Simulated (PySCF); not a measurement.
Cost against size for one kind of job: GIAO PBE0/pcSseg-1 NMR shielding, non-relativistic, gas phase (PySCF 2.14.0, density-fitted response routines); work: shieldings, ring-centre shieldings, charges and field gradients. Hardware: Arm Neoverse V2, one thread, no GPU, on a shared host. The host was shared with other jobs, so the times are rough.

| species (SMILES) | atoms | electrons | basis functions | SCF cycles | wall time |
| --- | --- | --- | --- | --- | --- |
| [H]/N=C/c1nc(F)no1 | 10 | 58 | 146 | 16 | ? |
| [SiH3][SiH]([SiH3])c1ccco1 | 18 | 84 | 207 | 14 | 29 s |
| CC(C)C[n+]1ccoc1 | 21 | 68 | 213 | 14 | 32 s |
| CC(C)(C)P1PPP1 | 20 | 96 | 224 | 13 | 39 s |
| [SiH3][N]([SiH3])[GeH]1[CH]=CC=[CH]1 | 19 | 102 | 229 | 12 | 52 s |
| [BH3-][P@H+]1[C@H](C(F)(F)F)[C@@H]1CC | 21 | 88 | 232 | 14 | ? |
| C[P@H+](C1CCC1)[B-](F)(F)F | 21 | 88 | 232 | 12 | 49 s |
| [SiH3]c1cpccc1C1CC1 | 21 | 88 | 239 | 14 | ? |
| [SiH3]c1ccc(C2CC2)pc1 | 21 | 88 | 239 | 14 | 56 s |
| CC[P@H+](C)c1cccnc1 | 23 | 82 | 242 | 14 | 51 s |

Q: Estimate the withheld figures.

A: `[H]/N=C/c1nc(F)no1`: 12 s; `[BH3-][P@H+]1[C@H](C(F)(F)F)[C@@H]1CC`: 42 s; `[SiH3]c1cpccc1C1CC1`: 49 s.
